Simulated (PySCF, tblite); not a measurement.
Isomers of C6H10P2. All values are computed: GFN2-xTB (tblite) harmonic vibrations without scaling, gas phase. Errors from tens to a few hundred cm⁻¹ against measured bands are possible. Modes of hydrogen on phosphorus can be 10 to 20 % off. One conformer each.

Electronic energies: PBE0/pcSseg-1 single points on the GFN2-xTB geometries (PySCF, gas phase).

```csv
SMILES,"electronic energy, lowest = 0 (kJ/mol)"
C=CC1=C(C)P1CP,24.9
C#CCP(P)C1CC1,65.3
C=CC1=CP1P(C)C,0.0
```

Problem. How do GFN2-xTB zero-point energies change the relative energies?

Solution. 
```csv
SMILES,ZPE (kJ/mol),of it from modes above 1550 cm⁻¹,electronic (kJ/mol),"with ZPE, lowest = 0 (kJ/mol)",lowest mode (cm⁻¹),rings
C=CC1=CP1P(C)C,358.8,202.3,0.0,0.0,15,1
C=CC1=C(C)P1CP,351.9,192.1,24.9,18.0,22,1
C#CCP(P)C1CC1,353.9,188.0,65.3,60.4,37,1
```

The zero-point energies span 6.9 kJ/mol, from `C=CC1=C(C)P1CP` to `C=CC1=CP1P(C)C`. The order is unchanged.

Problem. And how do the electronic energies of GFN2-xTB itself compare?

Solution. `C=CC1=CP1P(C)C` 25.5; `C=CC1=C(C)P1CP` 52.7; `C#CCP(P)C1CC1` 0.0 kJ/mol, lowest = 0. Against the energies above, taken from the same isomer `C=CC1=CP1P(C)C`, the largest difference is 90.8 kJ/mol.

Run times: 3 of the runs behind this (PBE0/pcSseg-1 NMR shielding; inputs of 18 atoms) took 86 s to 1.7 min of wall time each, on one thread (processor not recorded).
